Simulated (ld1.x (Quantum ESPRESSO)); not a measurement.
**Er (Z = 68): PAW pseudisation with PBE, scalar-relativistic reference atom.**

ld1.x (Quantum ESPRESSO) 7.5 was run on this input:

```
&input
   title='Er', zed=68., rel=1, dft='PBE', iswitch=3,
   config='[Xe] 4f12 5d0 6s2 6p0',
   nld=4, rlderiv=4.30, eminld=-6.0, emaxld=5.0, deld=0.02
 /
 &inputp
   pseudotype=3, lpaw=.true., tm=.true., lloc=-1, rcloc=3.65,
   nlcc=.true., new_core_ps=.true.,
   which_augfun='GAUSS', rmatch_augfun=0.70,
   file_pseudopw='Er.UPF', file_wfcaegen='ae.wfc', file_wfcncgen='nc.wfc', file_beta='beta', file_chi='chi', file_wfcusgen='us.wfc'
 /
8
5S  1  0   2.00   0.00  1.65  2.05  0.0
6S  2  0   2.00   0.00  1.65  2.05  0.0
5P  2  1   6.00   0.00  2.30  2.70  0.0
6P  3  1   0.00   0.00  2.30  2.70  0.0
5D  3  2   0.00   0.00  3.60  3.95  0.0
5D  3  2   0.00   4.45  3.60  3.95  0.0
4F  4  3  12.00   0.00  0.70  0.80  0.0
4F  4  3   0.00   0.35  0.70  0.80  0.0
 &test
   configts(1)='4f12 5s2 5p6 5d0 6s2 6p0'
 /
```

Command:

```bash
ld1.x < Er.in > Er.out
```

Output (shortened: banner, matrices, multipoles, cross overlaps and the repeated all-electron block are left out):

```
Program LD1 v.7.5
     --------------------------- All-electron run ----------------------------

     Er
     scalar relativistic calculation

     atomic number is 68.00
     dft =PBE   lsd =0 sic =0 latt =0  beta=0.20 tr2=1.0E-14
     Exchange-correlation= PBE
                           (   1   4   3   4   0   0   0)
     mesh =1267 r(mesh) = 100.03222 a.u. xmin = -7.00 dx = 0.01250
     1 Ry =  13.60569312 eV, c = 137.03599908

     n l     nl                  e(Ry)          e(Ha)          e(eV)
     1 0     1S 1( 2.00)     -4217.1390     -2108.5695    -57377.0984
     2 0     2S 1( 2.00)      -708.4555      -354.2277     -9639.0275
     2 1     2P 1( 6.00)      -626.5417      -313.2708     -8524.5339
     3 0     3S 1( 2.00)      -158.7371       -79.3686     -2159.7284
     3 1     3P 1( 6.00)      -133.8243       -66.9122     -1820.7729
     4 0     4S 1( 2.00)       -31.3107       -15.6554      -426.0042
     4 1     4P 1( 6.00)       -23.1195       -11.5597      -314.5563
     3 2     3D 1(10.00)      -102.6649       -51.3324     -1396.8267
     5 0     5S 1( 2.00)        -3.8116        -1.9058       -51.8596
     5 1     5P 1( 6.00)        -1.9391        -0.9695       -26.3823
     4 2     4D 1(10.00)       -12.1529        -6.0764      -165.3484
     4 3     4F 1(12.00)        -0.2304        -0.1152        -3.1351
     5 2     5D 1( 0.00)        -0.0672        -0.0336        -0.9139
     6 0     6S 1( 2.00)        -0.2816        -0.1408        -3.8307
     6 1     6P 1( 0.00)        -0.0833        -0.0416        -1.1331

     final scf error:  7.5E-15 reached in  36 iterations

     Etot =  -26172.745710 Ry,  -13086.372855 Ha, -356098.346315 eV

     Ekin =   28379.594835 Ry,   14189.797418 Ha,  386124.058286 eV
     Encl =  -64237.700355 Ry,  -32118.850178 Ha, -873998.437960 eV
     Eh   =   10240.621545 Ry,    5120.310772 Ha,  139330.754124 eV
     Exc  =    -555.261735 Ry,    -277.630867 Ha,   -7554.720765 eV

     normalization and overlap integrals

     s(1S/1S) =  1.000000  <r> =   0.0204  <r2> =    0.0006  r(max) =   0.0128
     s(2S/2S) =  1.000000  <r> =   0.0865  <r2> =    0.0088  r(max) =   0.0728
     s(2P/2P) =  1.000000  <r> =   0.0767  <r2> =    0.0072  r(max) =   0.0596
     s(3S/3S) =  1.000000  <r> =   0.2253  <r2> =    0.0580  r(max) =   0.2081
     s(3P/3P) =  1.000000  <r> =   0.2245  <r2> =    0.0584  r(max) =   0.2030
     s(4S/4S) =  1.000000  <r> =   0.5081  <r2> =    0.2915  r(max) =   0.4750
     s(4P/4P) =  1.000000  <r> =   0.5390  <r2> =    0.3307  r(max) =   0.4931
     s(3D/3D) =  1.000000  <r> =   0.2038  <r2> =    0.0487  r(max) =   0.1662
     s(5S/5S) =  1.000000  <r> =   1.2532  <r2> =    1.7706  r(max) =   1.1113
     s(5P/5P) =  1.000000  <r> =   1.4970  <r2> =    2.5602  r(max) =   1.2751
     s(4D/4D) =  1.000000  <r> =   0.5837  <r2> =    0.3958  r(max) =   0.5120
     s(4F/4F) =  1.000000  <r> =   0.8327  <r2> =    0.9773  r(max) =   0.5120
     s(5D/5D) =  1.000000  <r> =   3.6848  <r2> =   17.9426  r(max) =   2.1022
     s(6S/6S) =  1.000000  <r> =   4.0183  <r2> =   18.4506  r(max) =   3.3804
     s(6P/6P) =  1.000000  <r> =   5.8984  <r2> =   40.3831  r(max) =   4.7374

     ------------------------ End of All-electron run ------------------------

     --------------------- Generating PAW atomic setup --------------------

      Generating local potential from pseudized AE potential:
      Matching radius rcloc =   3.6500

      Local pseudo, rcloc= 3.690 Estimated cut-off energy=     1.74 Ry

      Computing core charge for nlcc:

       r > 0.67 : true rho core
      Core charge pseudized with two Bessel functions
      Integrated core pseudo-charge :  27.25
      Wfc-us  5S rcutus= 2.025  Estimated cut-off energy=    13.43 Ry
      Wfc-us  6S rcutus= 2.025  Estimated cut-off energy=    27.01 Ry
      Wfc-us  5P rcutus= 2.733  Estimated cut-off energy=    11.65 Ry
      Wfc-us  6P rcutus= 2.733  Estimated cut-off energy=    21.87 Ry
      Wfc-us  5D rcutus= 3.977  Estimated cut-off energy=     7.21 Ry
      Wfc-us  5D rcutus= 3.977  Estimated cut-off energy=     6.87 Ry
      Wfc-us  4F rcutus= 0.803  Estimated cut-off energy=   241.83 Ry
      Wfc-us  4F rcutus= 0.803  Estimated cut-off energy=   244.32 Ry

     Required augmentation: GAUSS   radius:    0.700000
     Message from routine us2paw:
     GAUSS augmentation functions are ususally harder than BESSEL; use BESSEL instead unless you have discontinuity in local potential

     Estimated PAW energy = -886.036493 Ryd

     ------------------- End of pseudopotential generation -------------------

     Computing logarithmic derivative in   4.31355
     Computing logarithmic derivative in   4.31355
     Computing the partial wave expansion
     R is outside the sphere for l=    0 j= 0.00
     R is outside the sphere for l=    0 j= 0.00
     R is outside the sphere for l=    1 j= 0.00
     R is outside the sphere for l=    1 j= 0.00
     R is outside the sphere for l=    2 j= 0.00
     R is outside the sphere for l=    2 j= 0.00
     R is outside the sphere for l=    3 j= 0.00
     R is outside the sphere for l=    3 j= 0.00

     ---------------------- Testing the pseudopotential ----------------------

     Er
     scalar relativistic calculation

     atomic number is 68.00   valence charge is 22.00
     dft = SLA  PW   PBX  PBC   lsd =0 sic =0 latt =0  beta=0.20 tr2=1.0E-14
     mesh =1267 r(mesh) = 100.03222 xmin = -7.00 dx = 0.01250

     n l     nl             e AE (Ry)        e PS (Ry)    De AE-PS (Ry)
     4 3     4F   1(12.00)       -0.23043       -0.23085        0.00042
     1 0     5S   1( 2.00)       -3.81161       -3.81184        0.00023
     2 1     5P   1( 6.00)       -1.93906       -1.93943        0.00036
     3 2     5D   1( 0.00)       -0.06717       -0.06735        0.00018
     2 0     6S   1( 2.00)       -0.28155       -0.28161        0.00006
     3 1     6P   1( 0.00)       -0.08328       -0.08330        0.00001

     eps = 1.5E-15  iter = 28

     Etot =  -26172.745710 Ry,  -13086.372855 Ha, -356098.346315 eV
     Etotps =  -886.036523 Ry,    -443.018261 Ha,  -12055.141024 eV

     Ekin =     716.181163 Ry,     358.090582 Ha,    9744.141129 eV
     Encl =   -1420.205017 Ry,    -710.102508 Ha,  -19322.873628 eV
     Ehrt =     373.248221 Ry,     186.624111 Ha,    5078.300760 eV
     Ecxc =    -555.260891 Ry,    -277.630445 Ha,   -7554.709285 eV
     (Ecc =    -112.593145 Ry,     -56.296573 Ha,   -1531.907781 eV)

     ---------------------- End of pseudopotential test ----------------------
```

Generation and configuration tests took about 4.3 s on one core of a shared server CPU.

Transferability test of the new file with ld1.x, input:

```
&input
   title='Er', zed=68., rel=1, dft='PBE', iswitch=2,
   config='[Xe] 4f12 5d0 6s2 6p0'
 /
 &test
   file_pseudo='Er.UPF', nconf=8,
   configts(1)='4f12 5s2 5p6 5d0 6s2 6p0',
   configts(2)='4f12 5s2 5p6 5d0 6s1 6p0',
   configts(3)='4f12 5s2 5p6 5d0 6s0 6p0',
   configts(4)='4f11 5s2 5p6 5d0 6s0 6p0',
   configts(5)='4f12 5s2 5p6 5d0.5 6s1.5 6p0',
   configts(6)='4f12 5s2 5p6 5d1 6s0 6p0',
   configts(7)='4f12 5s2 5p6 5d0 6s1.5 6p0',
   configts(8)='4f12 5s2 5p6 5d0 6s0 6p1'
 /
```

```bash
ld1.x < Er.test.in > Er.test.out
```

Pseudopotential blocks of its output, shortened (energy terms left out; the distinct warnings before each block abridged to one line each):

```
     ---------------------- Testing the pseudopotential ----------------------

     n l     nl             e AE (Ry)        e PS (Ry)    De AE-PS (Ry)
     4 3     4F   1(12.00)       -0.23043       -0.23085        0.00042
     1 0     5S   1( 2.00)       -3.81161       -3.81184        0.00023
     2 1     5P   1( 6.00)       -1.93906       -1.93943        0.00036
     3 2     5D   1( 0.00)       -0.06717       -0.06735        0.00018
     2 0     6S   1( 2.00)       -0.28155       -0.28161        0.00006
     3 1     6P   1( 0.00)       -0.08328       -0.08330        0.00001

     eps = 5.9E-15  iter = 24

     Etot =  -26172.745710 Ry,  -13086.372855 Ha, -356098.346314 eV
     Etotps =  -886.036523 Ry,    -443.018261 Ha,  -12055.141024 eV

     ---------------------- End of pseudopotential test ----------------------

          Warning: n=1, l=0 expected 0 nodes, found 1
     Warning: n=2, l=1 expected 0 nodes, found 1
     Warning: n=4, l=3 expected 0 nodes, found 1
     ---------------------- Testing the pseudopotential ----------------------

     n l     nl             e AE (Ry)        e PS (Ry)    De AE-PS (Ry)
     4 3     4F   1(12.00)       -0.71428       -0.69783       -0.01645  !
     1 0     5S   1( 2.00)       -4.30073       -4.29626       -0.00446
     2 1     5P   1( 6.00)       -2.42710       -2.41066       -0.01644  !
     3 2     5D   1( 0.00)       -0.48993       -0.47730       -0.01263  !
     2 0     6S   1( 1.00)       -0.66574       -0.66701        0.00127
     3 1     6P   1( 0.00)       -0.40271       -0.41022        0.00751  !

     eps = 1.2E-15  iter = 23

     Etot =  -26172.276656 Ry,  -13086.138328 Ha, -356091.964506 eV
     Etotps =  -885.566713 Ry,    -442.783357 Ha,  -12048.748937 eV
     dEtot_ae =       0.469054 Ry
     dEtot_ps =       0.469810 Ry,   Delta E=      -0.000755 Ry

     ---------------------- End of pseudopotential test ----------------------
```

The test run then stopped with an error in new_paw_hamiltonian: “negative rho”.
